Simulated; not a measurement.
Reaction (ligand exchange at the Si–C bond): `N=C(S)[SiH2]O` + `O[SiH2]F` → `O[SiH2]O[SiH2]F` + `N=CS`

Computed with an electronic-structure code on PBE0-D4/def2-TZVP structures; ΔE is electronic, products minus reactants. CCSD(T)/CBS is the MP2 limit (def2-TZVPP, def2-QZVPP) plus CCSD(T) − MP2 in def2-TZVPP, frozen cores. This one scheme is used for every species. Functionals use def2-TZVPP. Each species was taken in one conformer, which may not be the lowest.

```
          species  PBE0 energy (Eh)
  `N=C(S)[SiH2]O`        -858.44736
       `O[SiH2]F`        -466.26381
`O[SiH2]O[SiH2]F`        -832.12164
           `N=CS`        -492.63266
```

**Question.** Work out ΔE.

**Answer.** ΔE = (-832.12164) + (-492.63266) − (-858.44736) − (-466.26381) = -0.04313 Eh = -113.2 kJ/mol. CCSD(T)/CBS gives -119.5 kJ/mol.

Largest T1 diagnostic among the species: 0.014.

In def2-TZVPP, CCSD(T) changes the Hartree–Fock value by +30.1 kJ/mol (the triples alone add +5.8 kJ/mol) and MP2 changes it by +30.1 kJ/mol. From PBE to PBE0 (25 % exact exchange), in def2-TZVPP and without D4, ΔE moves by −8.9 kJ/mol. The D4 term adds +5.0 kJ/mol with B3LYP and +2.5 kJ/mol with PBE0; it sums over pairs of atoms, weighted by their polarisabilities, and B3LYP, whose exchange is more repulsive, gets the larger term.

B3LYP here is the variant with VWN-RPA as its local correlation; programs differ in this.

Wall-clock times of runs on species here (6 to 10 atoms): PBE0-D4/def2-TZVPP single point (4 runs), 1.2 to 3.3 s each; MP2/def2-QZVPP single point (3 runs), 7.5 to 23 s each; PBE0-D4/def2-TZVP relaxation (4 runs), 12 to 52 s each; CCSD(T)/def2-TZVPP single point (4 runs), 10 s to 2.5 min each. They ran on 2 to 4 threads of AMD EPYC 7R13 or Arm Neoverse V1 (where recorded). Some hosts were shared, so the times are rough. The program was a development build.
